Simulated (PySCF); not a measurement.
Cartesian coordinates (Å):
```xyz
8

O      1.9953    -0.5680    -0.5617
C      1.6938     0.1880     0.3734
Si     0.5806    -1.1913     0.8850
Si    -1.2776    -0.0828    -0.1550
H      2.1578     1.1799     0.4744
H     -0.9206     0.9528    -1.1659
H     -2.0320     0.5819     0.9501
H     -2.1973    -1.0605    -0.8003
```
Charge 0, multiplicity 1.

Give the total energy, HOMO–LUMO gap, HOMO, dipole moment and LUMO at the level PBE0-D3(BJ)/def2-TZVP (PySCF).


- total energy: -694.3292 Ha
- HOMO–LUMO gap: 4.43 eV
- HOMO: -6.51 eV
- dipole moment: 0.362 e·Å
- LUMO: -2.08 eV
